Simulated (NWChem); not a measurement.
```csv
,SMILES,formula,geometry optimised at
A,N1=C(C)O[SiH2]1,C2H5NOSi,B3LYP/6-31G* (spherical d)
B,CCCC#N,C4H7N,B3LYP/6-31G* (spherical d)
C,C(=C/F)/CC,C4H7F,PBE0/def2-SVP
D,C/C=C(\C)F,C4H7F,PBE0/def2-SVP
```

Question: Rank by dipole moment, lowest first, as NWChem gives it at PBE0/def2-TZVP. Flexible species stand in one conformer each, which need not be the lowest.

Answer: A (0.90 D), C (1.28 D), D (1.69 D), B (4.28 D)
